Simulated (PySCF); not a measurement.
C$_{4}$H$_{11}$Ge, charge +1, singlet, geometry from GFN2-xTB (a state made from the parent by changing its charge). Base run: DF-B3LYP/def2-SV(P) (PySCF).

The PySCF input:
```python
from pyscf import gto, scf, dft

mol = gto.M(
    atom='''
C    -2.333410   -0.639397    1.511714
C    -1.166214   -0.701153    0.530923
C    -1.612457   -0.361307   -0.887050
C    -0.078793    0.294964    0.966324
Ge    1.289394    0.341241   -0.484421
H    -3.096753   -1.354957    1.218446
H    -2.779087    0.351854    1.520586
H    -2.009480   -0.885513    2.518928
H    -0.752249   -1.717074    0.543691
H    -2.025386    0.645910   -0.937164
H    -0.743143   -0.413225   -1.576979
H    -2.360734   -1.062477   -1.248424
H     0.388164    0.003326    1.912076
H    -0.488416    1.306633    1.073966
H     1.675565    1.552495   -1.345485
H     2.076160   -0.905324   -0.909644
''',
    basis='def2-sv(p)',
    charge=1,
    spin=0,
    verbose=4,
)

mf = dft.RKS(mol)
mf.xc = 'b3lyp'
mf = mf.density_fit(auxbasis='def2-universal-jkfit')
mf.kernel()
```

The base run was repeated with changes; each row names its change, and settings that it needs were set with it.

```tsv
change	ΔE vs base (mEh)	grid points	electrons on the grid
base	0.000	185000	65.99999
grids.atom_grid = (99, 590)	-0.001	519288	66.00000
grids.atom_grid = (30, 110)	0.576	39432	65.99958
grids.atom_grid = (50, 194)	0.028	105560	66.00017
grids.level = 7	0.000	984720	66.00000
grids.level = 1	-0.037	55328	66.00006
grids.radi_method = gauss_chebyshev	0.000	181088	65.99999
grids.atom_grid = (150, 974)	0.000	1298160	66.00000
grids.level = 5	0.000	475592	66.00000
grids.level = 0	32.914	13616	65.98998
grids.radi_method = delley	0.004	199320	65.99999
```
